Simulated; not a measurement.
Reactions of `[SiH3][CH2][GeH2][Cl]`.

Gas-phase electronic energies from the program, PBE0-D4/def2-TZVP geometries. CBS: MP2 limit from def2 TZ/QZ plus the TZ coupled-cluster correction, frozen cores. This one scheme is used for every species. Double bonds are as drawn, so ΔE can hold a change between cis and trans. Functionals use def2-TZVPP. B3LYP here is the variant with VWN-RPA as its local correlation; programs differ in this. No spin–orbit coupling; open shells (•) take unrestricted orbitals. def2 core potentials past Kr. For Ge, I, In, Ti outer-core shells are correlated without core-valence functions, which leaves a few kJ/mol of doubt a bond. Scalar relativity is left out up to krypton. Each species was taken in one conformer, which may not be the lowest.

```csv
reaction,HF/CBS(def2) (eV),B2PLYP (eV),B3LYP-D4 (eV),ωB97M-V (eV),CCSD(T)/CBS(def2) (eV)
`[SiH3][CH2][GeH2][Cl]` + `[CH3][In]([SH])[SH]` → `[SiH3][CH2][GeH2][SH]` + `[CH3][In]([SH])[Cl]`,-0.03,-0.02,-0.04,-0.03,-0.03
`[SiH3][CH2][GeH2][Cl]` + `FBOCS` → `[SiH3]BOCS` + `F[CH2][GeH2][Cl]`,3.06,2.98,2.91,3.02,3.04
`[SiH3][CH2][GeH2][Cl]` + `C=C(N)I` → `[NH2][GeH2][CH2][SiH3]` + `C=C(Cl)I`,1.21,1.06,1.09,1.07,1.00
`[SiH3][CH2][GeH2][Cl]` + `CB/C=C/[SiH3]` → `C[BH][GeH2][Cl]` + `[SiH3]/C=C/C[SiH3]`,0.54,0.51,0.47,0.51,0.53
`[SiH3][CH2][GeH2][Cl]` + `CC#C[SiH2]Cl` → `[SiH3]C#C[SiH2]Cl` + `C[CH2][GeH2][Cl]`,-0.01,0.01,0.04,0.06,0.00
`[SiH3][CH2][GeH2][Cl]` + `[F][AlH][GeH3]` → `[SiH3][AlH][GeH3]` + `F[CH2][GeH2][Cl]`,3.14,3.14,3.04,3.15,3.21
`[SiH3][CH2][GeH2][Cl]` → `[CH2][GeH2][Cl]`• + `[SiH3]`•,2.76,3.83,3.83,4.08,4.07
`[SiH3][CH2][GeH2][Cl]` + `C/N=C(\N)O` → `N/C(O)=N\[SiH3]` + `C[CH2][GeH2][Cl]`,-0.90,-0.82,-0.81,-0.78,-0.78
`[SiH3][CH2][GeH2][Cl]` + `[F][Ti]([F])([F])[I]` → `[F][GeH2][CH2][SiH3]` + `[F][Ti]([F])([Cl])[I]`,0.38,0.29,0.36,0.41,0.30
`[SiH3][CH2][GeH2][Cl]` + `C=N` → `C=NC[SiH3]` + `[Cl][GeH3]`,0.58,0.60,0.59,0.65,0.71
```

Largest T1 diagnostic: 0.023, for `[F][Ti]([F])([Cl])[I]`.

Wall times of runs on species here (4 to 15 atoms): PBE0-D4/def2-TZVPP single point (28 runs), 0.6 to 13 s each on 2 to 4 threads; B97M-V/def2-TZVPP single point (17 runs), 2 to 26 s each on 2 to 4 threads; PBE0-D4/def2-TZVP relaxation (28 runs), 2 s to 1.7 min each on 2 to 4 threads; CCSD(T)/def2-TZVPP single point (28 runs), 2.5 s to 20 min each on 2 to 4 threads, plus one NVIDIA H100 GPU for 2 of the runs. They ran on various AMD EPYC, Arm Neoverse and Intel Xeon processors (where recorded). Some hosts and some GPUs were shared, so the times are rough. The program was a development build.
